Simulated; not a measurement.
Reactions of CH7BSSi, SMILES `B[SiH2]CS`.

Calculated with an electronic-structure code (gas phase, PBE0-D4/def2-TZVP geometries, no zero-point term in ΔE). CCSD(T)/CBS is the MP2 limit (def2-TZVPP, def2-QZVPP) plus CCSD(T) − MP2 in def2-TZVPP, frozen cores. This one scheme is used for every species. DFT in def2-TZVPP. For Ge, Se outer-core shells are correlated without core-valence functions, which leaves a few kJ/mol of doubt a bond. Scalar relativity is left out up to krypton. One conformer a species, not always the lowest.

```
                                                      reaction  CCSD(T)/CBS(def2) (kcal/mol)
             `B[SiH2]CS` + `NC(=O)S` → `BNC(=O)S` + `[SiH3]CS`                         -36.7
                    `B[SiH2]CS` + H₂Se → `SC[SiH2][SeH]` + BH₃                             ?
`B[SiH2]CS` + `C=C[NH][GeH3]` → `B[N]([GeH3])C=C` + `[SiH3]CS`                             ?
                                     `B[SiH2]CS` → `BS[SiH2]C`                         -57.3
                                     `B[SiH2]CS` → `CBS[SiH3]`                         -57.9
                                   `B[SiH2]CS` → `CB([SiH3])S`                         -42.3
                        `B[SiH2]CS` + H–F → `B[SiH2]F` + CH₃SH                         -31.3
```

Task: Fill in the missing values. (An estimate is asked.)

Result: Computed: `B[SiH2]CS` + H₂Se → `SC[SiH2][SeH]` + BH₃: -20.0 kcal/mol; `B[SiH2]CS` + `C=C[NH][GeH3]` → `B[N]([GeH3])C=C` + `[SiH3]CS`: -42.3 kcal/mol.

Largest T1 diagnostic: 0.016, for `BNC(=O)S`.

Wall times of runs on species here (2 to 13 atoms): PBE0-D4/def2-TZVPP single point (15 runs), 0.15 to 9 s each on 2 to 4 threads, plus one NVIDIA H100 GPU for one of the runs; PBE0-D4/def2-TZVP vibrational analysis (14 runs), 1.2 s to 3.8 min each on 2 to 4 threads. They ran on various AMD EPYC, Arm Neoverse and Intel Xeon processors (where recorded). Some hosts and some GPUs were shared, so the times are rough. The program was a development build.
